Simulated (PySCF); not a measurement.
Estimate the missing entries of this data sheet.

Species: C5H11NO.
SMILES with atom numbers: `[CH3:1][N:2]1[CH2:3][CH2:4][O:5][CH2:6][CH2:7]1` (hydrogens: H8, H9, H10 on C1; H11, H12 on C3; H13, H14 on C4; H15, H16 on C6; H17, H18 on C7)

Structure used (GFN2-xTB), in Å, numbered top down from 1:
```
atom  x, y, z in Å
C1     2.1246   -0.1538   -0.0632
N2     0.7260   -0.0437    0.2852
C3    -0.0404   -1.1904   -0.1709
C4    -1.4867   -1.0437    0.3012
O5    -2.0681    0.1433   -0.1847
C6    -1.3216    1.2611    0.2354
C7     0.1290    1.1731   -0.2378
H8     2.2910   -0.1967   -1.1512
H9     2.5314   -1.0581    0.3869
H10    2.6578    0.7072    0.3369
H11    0.3934   -2.0976    0.2551
H12   -0.0261   -1.2745   -1.2731
H13   -1.5053   -1.0432    1.4017
H14   -2.1023   -1.8631   -0.0741
H15   -1.8159    2.1371   -0.1883
H16   -1.3358    1.3259    1.3340
H17    0.6894    2.0317    0.1381
H18    0.1511    1.1917   -1.3427
```

| property | level | value |
| --- | --- | --- |
| point group of the GFN2-xTB geometry | GFN2-xTB | Cs |
| rotational constants A, B, C of the GFN2-xTB geometry | GFN2-xTB | ? |
| dipole moment | CAM-B3LYP/def2-SVPD | 1.45 D |
| HOMO energy | CAM-B3LYP/def2-SVPD | -7.80 eV |
| LUMO energy | CAM-B3LYP/def2-SVPD | 1.44 eV |
| lowest singlet excitation | TDDFT CAM-B3LYP/def2-SVPD | ? |
| strongest line among the 8 lowest singlet transitions | TDDFT CAM-B3LYP/def2-SVPD | ? |
| lowest triplet excitation (Tamm–Dancoff) | TDA CAM-B3LYP/def2-SVPD | 6.17 eV |
| static isotropic polarisability | CAM-B3LYP/def2-SVPD | 71.8 au |
| electronic spatial extent ⟨r²⟩ about the centre of nuclear charge | CAM-B3LYP/def2-SVPD | ? |

Electronic properties: PySCF, gas phase, density fitting.

(1) Give the rotational constants A, B, C of the GFN2-xTB geometry.

(2) The electronic spatial extent ⟨r²⟩ about the centre of nuclear charge?

(3) What is the strongest line among the 8 lowest singlet transitions?

(4) What is the lowest singlet excitation?

Answers

(1) 4.895, 2.348, 1.731 GHz.

(2) 762 bohr².

(3) S4 at 7.38 eV (168 nm, f = 0.097).

(4) 6.36 eV (195 nm, f = 0.018).

In wavenumbers S1 is 51300 cm⁻¹ (1 eV = 8065.54 cm⁻¹). The principal polarisabilities are 64.5, 74.0 and 76.9 au; their mean is the isotropic value. With B = h/(8π²I), that is 505.379 GHz u Å² over I, the principal moments of inertia are 103.3, 215.2 and 292.0 u Å² (most abundant isotopes); the inertial defect Ic − Ia − Ib is -26.5 u Å² (zero for a rigid planar frame, negative otherwise). In atomic units the dipole is 0.57 e·bohr (1 au = 2.5417 D). The vertical singlet–triplet gap S1 − T1 is 0.19 eV (TDDFT singlet less Tamm–Dancoff triplet; S1: HOMO→LUMO, weight 0.89; T1: HOMO→LUMO, weight 0.86).

For the TDDFT job (CAM-B3LYP/def2-SVPD), on one thread of an Arm Neoverse V2 (shared host), this took 56 s.

One conformer stands for the species.
